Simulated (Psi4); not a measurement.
Cl2Hg, triplet, at a GFN2-xTB geometry (such geometries of metal compounds can be far from the true shape) (a higher spin typed on purpose: for a closed-shell molecule this is an excited state) (core potentials on Hg); HF/def2-SVP (Psi4 1.11).

Starting point, a job that works:

Psi4 was given this input:
```
memory 2 GB

molecule {
0 3
Hg   -0.52262276    0.06185863   -0.51025056
Cl    2.16280555    0.08435262    0.27273084
Cl    0.29659568   -0.37545207    2.12844827
}

set {
  basis def2-svp
  reference uhf
}

energy('scf')
print_variables()
```

It converges to -1071.19440 Eh.

Edit:
```diff
+units bohr
 }
```

Q: What does the program do after this edit?

A: Units bohr was typed over coordinates in ångström. The run ends without an error, but with the wrong result: -1068.65582 Eh against -1071.19440 Eh for the correct input (2.54 Eh). Signs: nuclear repulsion 351.26 Eh in place of 185.88 Eh; <S^2> 2.01 in place of 2.03.

Edit:
```diff
+symmetry d2h
 }
```

Q: What does the program do after this edit?

A: A point group was forced that the molecule lacks. The program stops before any SCF cycle: `Fatal Error: User specified point group (D2h) is not a subgroup of the highest`.

Edit:
```diff
   basis def2-svp
-  reference uhf
 }
```

Q: What happens when this is run?

A: The reference was left at its restricted default for an open shell. The program stops before any SCF cycle: `Fatal Error: RHF: RHF reference is only for singlets.`.

Edit:
```diff
   reference uhf
+  docc [58, 1]
 }
```

Q: Predict the outcome of the edited job.

A: docc doesn't fit the electrons and irreps. The program stops before any SCF cycle: `Fatal Error: Got 59 alpha electrons, expected 28.`.
